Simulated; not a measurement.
# A rate constant, worked out

An elementary step of SiH4SO2, singlet (SiH₄SO₂ ([OH][SiH]([OH])[SH]) → SiH₂SO₂ ([OH][Si]([OH])[S]) + H₂; Si–H, S–H broken or loosened, H–H formed or tightened). The start structure is the reactant molecule, and the electronic barrier above it is 2.025 eV by CCSD(T) at an estimated basis limit (MP2 extrapolated from triple and quadruple zeta, plus CCSD(T) − MP2 in triple zeta). Computed with an electronic-structure code (basis: def2-TZVPP and def2-QZVPP); correlated methods freeze the cores. Extrapolation: Hartree–Fock as exp(−7.88 √X), correlation as X^−2.97. Harmonic wavenumbers at PBE0-D4/def2-TZVP, in cm⁻¹:

Start: 155, 208, 231, 253, 320, 353, 506, 711, 786, 813, 825, 868, 915, 984, 2264, 2711, 3912, 3926.

Saddle: 1131i, 216, 270, 314, 375, 401, 455, 648, 815, 838, 943, 979, 1012, 1033, 1785, 1843, 3891, 3902.

Task: Work out the transition-state-theory rate constant at 300 K from these numbers alone (harmonic vibrations; rotation, path degeneracy and anharmonicity left out), and the Wigner tunnelling factor. Use 1 cm⁻¹ = 1.2398 × 10⁻⁴ eV and k_B = 8.617 × 10⁻⁵ eV/K.

Result: Zero-point energies, half the sums: start 20741/2 cm⁻¹ = 1.2858 eV; saddle, real modes only, 19720/2 cm⁻¹ = 1.2225 eV.
Barrier with zero-point energy: 2.025 + 1.2225 − 1.2858 = 1.9617 eV.
k_BT = 0.02585 eV, so the barrier is 75.88 k_BT.
Vibrational partition functions from the zero-point level, ln q = −Σ ln(1 − exp(−hν/k_BT)): start 2.531, saddle 1.587.
k = (k_BT/h) exp(ln q‡ − ln q) exp(−E0/k_BT), with log₁₀(k_BT/h in s⁻¹) = 12.80: log₁₀ k = 12.80 + (-0.944 − 75.88)/2.3026 = -20.56, so k ≈ 3 × 10^(-21) s⁻¹.
Wigner factor: 1 + (hν‡/k_BT)²/24 = 1 + (5.42)²/24 = 2.23, too large for this simple formula to be trusted. A change of 1 kcal/mol (0.043 eV) in the barrier would change k by a factor of 5.4 at this temperature.

No T1 diagnostic of these runs exceeds 0.014.

Labels in which every atom is bracketed show which atoms are joined, not bond orders.

For scale, one of the runs: CCSD(T)/def2-TZVPP, 202 basis functions, launched by `dft run in.yaml --threads 4 --pin off --events-out ev --progress --plain --max-ram 9574MiB`. Hardware: 4 CPU threads of an Arm Neoverse V1, shared host. Wall time 58 s; peak host memory 2.5 GiB.
